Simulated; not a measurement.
Coulomb parameter of the 6d shell of neutral bohrium in the model configuration [Rn] 5f14 6d5.5 7s1.5, as a second difference U = [E(n + 0.25) + E(n - 0.25) - 2 E(n)] / (0.25)^2 with all orbitals relaxed. "Bare": the charge of the atom changes with n. "Screened": the 7s shell takes up the change at fixed total charge, which measures U(6d,6d) + U(7s,7s) - 2 U(6d,7s). Method: Dirac Kohn-Sham, LDA (Slater exchange, Perdew-Wang correlation), spin-unpolarised, spherical densities, finite nucleus; open shells are shared between the two j in proportion to 2j + 1; Fermi nuclear charge, rms radius 5.97 fm (estimated from 0.836 A^(1/3) + 0.57 fm); computed with a radial shooting solver on a logarithmic mesh with Libxc functionals. Estimate both.

Answer. U(bare) = 7.534 eV, U(screened by 7s) = 0.288 eV. The step up makes a negative ion, whose loosely bound charge lowers the bare value.

Cost: 5 timed runs behind this took 0.28 to 0.3 s of wall time each (median 0.28 s), on one thread (processor not recorded).
